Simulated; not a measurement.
Species: U+. Configuration: [Rn] 5f(up 1.5, down 1.5) 7s(up 1, down 1) (fractional occupations, a model configuration). All-electron calculation, scalar-relativistic Kohn-Sham, r2SCAN, spin-polarised, spherical densities, finite nucleus; meta-GGA in the generalised Kohn-Sham scheme; Fermi nuclear charge, rms radius 5.8571 fm. Program: a radial shooting solver on a logarithmic mesh with Libxc functionals.

Normalised radial functions P(r) = r R(r), r in bohr:

```
   r/bohr * 6p, o 5f, + 7s (the largest magnitude, 0.868, reaches the edge; | marks zero, & curves that meet)
0.0008759                             &+
 0.001206                             &+
 0.001661                             &+
 0.002269                             &+
 0.003125                             &+
 0.004269                             o&
  0.00588                             o&
 0.008032                             o+*
  0.01106                             o+*
  0.01523                             &   *
  0.02081                            +o    *
  0.02866                           + o    *
  0.03915                           + o   *
  0.05392                            +|&
  0.07425                          *  |+o
   0.1014                      *      |  + o
   0.1397                        *    | +      o
   0.1908                           + |   *       o
   0.2628                         +   |         *  o
   0.3619                             +  *   o
   0.4945                  *     o    |     +
   0.6809          o     *            |  +
   0.9303  o                    +     |  *
    1.281   o                +        |                      *
     1.75         o                   +                          *
     2.41                 o           |            +   *
    3.319                       o     |      *           +
    4.535                           o | *            +
    6.245                            o*     +
    8.531                             &+
    11.75                             &
```

6p: eigenvalue -31.361 eV, 4 radial nodes at r = 0.0595, 0.169, 0.390, 0.887 bohr, <r> = 1.81 bohr, 90 % of the charge inside 2.60 bohr. 5f: eigenvalue -10.437 eV, 1 radial node at r = 0.438 bohr, <r> = 1.46 bohr, 90 % of the charge inside 2.37 bohr. 7s: eigenvalue -9.947 eV, 6 radial nodes at r = 0.0154, 0.0632, 0.162, 0.356, 0.758, 1.75 bohr, <r> = 3.74 bohr, 90 % of the charge inside 5.34 bohr.

Cost: the run behind this took 0.34 s on one thread (processor not recorded).
